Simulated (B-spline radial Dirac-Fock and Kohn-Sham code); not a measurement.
Ionisation of each subshell: Pa³⁴⁺

System: the Pa³⁴⁺ ion in the configuration [Kr] 4d10 4f11; nuclear rms radius 5.6995 fm (A = 231).

The computed values come from a B-spline atomic structure program: Dirac-Fock ΔSCF + Breit + QED. The model has no electron correlation. Energies are counted from the vacuum level.

All terms are in eV, carry their sign (relaxation lowers the binding energy) and add up to the binding energy; ⟨r⟩ is the mean radius of the orbital in the initial state.

```csv
subshell,−ε (Koopmans),relaxation,Breit,QED,binding energy,⟨r⟩ (bohr)
K,114556.3,-83.64,-461.44,-246.33,113764.9,0.014
L1,22408.0,-43.17,-57.36,-40.52,22267.0,0.057
L2,21615.9,-48.69,-94.70,-3.01,21469.5,0.047
L3,17983.3,-43.04,-51.28,-5.27,17883.7,0.057
M1,6536.0,-18.28,-11.79,-9.63,6496.3,0.149
M2,6178.0,-19.67,-19.58,-1.04,6137.8,0.140
M3,5330.4,-16.91,-10.08,-1.46,?,0.158
M4,4766.7,-20.10,-8.90,0.61,4738.3,0.137
M5,4594.8,-19.17,-6.04,0.18,4569.8,0.142
N1,2458.3,-3.87,-3.20,-2.69,2448.5,0.320
N2,2295.9,-4.03,-5.16,-0.28,2286.4,0.318
N3,2062.1,-3.11,-2.52,-0.40,2056.1,0.349
N4,1801.7,-3.41,-2.00,0.15,1796.4,0.343
N5,1757.0,-3.12,-1.27,0.04,1752.7,0.352
"N6,7",1419.3,-3.72,-0.34,0.11,1415.4,0.336
```

**Question.** Which binding energy belongs in the row of M3?

**Answer.** 5302.0 eV, the sum of the terms in that row (to rounding).

For the deepest level, K (1s), the Breit terms make up -0.406 % of the binding energy, QED -0.217 % and orbital relaxation -0.074 %.

Going to the tabulated ground configuration of the next ion removes an electron from N6,7 (4f), computed at 1415.4 eV. NIST lists 1370 ± 70 eV as the ionisation energy of this species (theoretical), -45.36 eV from the computed value, within the stated uncertainty.
